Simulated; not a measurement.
Reactions of GaH7Si2, SMILES `[SiH3][SiH2][GaH2]`.

Calculated with an electronic-structure code (gas phase, PBE0-D4/def2-TZVP geometries, no zero-point term in ΔE). CBS: MP2 limit from def2 TZ/QZ plus the TZ coupled-cluster correction, frozen cores. This one scheme is used for every species. For Ga outer-core shells are correlated without core-valence functions, which leaves a few kJ/mol of doubt a bond. Scalar relativity is left out up to krypton. Each species was taken in one conformer, which may not be the lowest. Close contacts that the SMILES don't draw, and that count in the energies: Ga···O 2.21 Å in `OB[NH][GaH2]`; Ga···N 2.54 Å in `C[CH](N)[GaH2]`.

Task: Order these by ΔE at CCSD(T)/CBS, lowest first. (An estimate is asked.)
A. `[SiH3][SiH2][GaH2]` + `[SiH3]CS` → `[SiH3]C[S][GaH2]` + `[SiH3][SiH3]`
B. `[SiH3][SiH2][GaH2]` + `O[SiH](S)Cl` → `S[SiH](Cl)[O][GaH2]` + `[SiH3][SiH3]`
C. `[SiH3][SiH2][GaH2]` + `C[SiH2]CC=S` → `[SiH3][SiH2]CC=S` + `C[SiH2][GaH2]`
D. `[SiH3][SiH2][GaH2]` + `CCN` → `C[CH](N)[GaH2]` + `[SiH3][SiH3]`
E. `[SiH3][SiH2][GaH2]` + `NBO` → `OB[NH][GaH2]` + `[SiH3][SiH3]`
F. `[SiH3][SiH2][GaH2]` + `FC([SiH3])B[SiH3]` → `F[CH]([GaH2])B[SiH3]` + `[SiH3][SiH2][SiH3]`
G. `[SiH3][SiH2][GaH2]` + `BOC=C` → `C=C[O][GaH2]` + `B[SiH2][SiH3]`

Result: A (-0.83 eV), B (-0.72 eV), F (-0.26 eV), E (-0.18 eV), C (+0.16 eV), D (+0.54 eV), G (+1.11 eV).

Largest T1 diagnostic: 0.016, for `[SiH3][SiH2]CC=S`.

Wall times of runs on species here (7 to 13 atoms): PBE0-D4/def2-TZVP relaxation (19 runs), 6 s to 3 min each on 2 to 4 threads, plus one NVIDIA H100 GPU for 2 of the runs; PBE0-D4/def2-TZVP vibrational analysis (16 runs), 20 s to 4 min each on 2 to 4 threads, plus one NVIDIA H100 GPU for one of the runs. They ran on various AMD EPYC, Arm Neoverse and Intel Xeon processors (where recorded). Some hosts and some GPUs were shared, and the program was a development build.
